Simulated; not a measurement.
Reactions of CH3ClFOV, SMILES `[CH3][V](=[O])([F])[Cl]`.

Calculated with an electronic-structure code (gas phase, PBE0-D4/def2-TZVP geometries, no zero-point term in ΔE). CCSD(T)/CBS is the MP2 limit (def2-TZVPP, def2-QZVPP) plus CCSD(T) − MP2 in def2-TZVPP, frozen cores. This one scheme is used for every species. DFT in def2-TZVPP. For V outer-core shells are correlated without core-valence functions, which leaves a few kJ/mol of doubt a bond. Scalar relativity is left out up to krypton. Each species was taken in one conformer, which may not be the lowest.

| reaction | ωB97M-V (kJ/mol) | CCSD(T)/def2-SVP (kJ/mol) | CCSD(T)/CBS(def2) (kJ/mol) |
| --- | --- | --- | --- |
| `[CH3][V](=[O])([F])[Cl]` + HCl → `[CH3][V](=[O])([Cl])[Cl]` + H–F | 11 | 16 | -3 |
| `[CH3][V](=[O])([F])[Cl]` + H₂O → `[CH3][V](=[O])([OH])[F]` + HCl | 27 | 18 | 33 |
| `[CH3][V](=[O])([F])[Cl]` + H–F → `[O]=[V]([F])([F])[Cl]` + CH₄ | -137 | -151 | -120 |
| `[CH3][V](=[O])([F])[Cl]` + NH₃ → `[CH3][V]([NH2])(=[O])[F]` + HCl | 51 | 41 | 50 |
| `[CH3][V](=[O])([F])[Cl]` + NH₃ → `[NH2][V](=[O])([F])[Cl]` + CH₄ | -94 | -115 | -94 |
| `[CH3][V](=[O])([F])[Cl]` + CH₄ → `[CH3][V]([CH3])(=[O])[F]` + HCl | 159 | 170 | 161 |

Largest T1 diagnostic: 0.032, for `[NH2][V](=[O])([F])[Cl]`, so its coupled-cluster energy is less sure.

Wall times of runs on species here (2 to 11 atoms): CCSD(T)/def2-QZVPP single point (5 runs), 0.75 to 10 s each on 2 threads; CCSD(T)/def2-TZVPP single point (12 runs), 0.25 s to 13 min each on 2 to 4 threads. They ran on various AMD EPYC and Arm Neoverse processors (where recorded). Some hosts were shared, and the program was a development build.
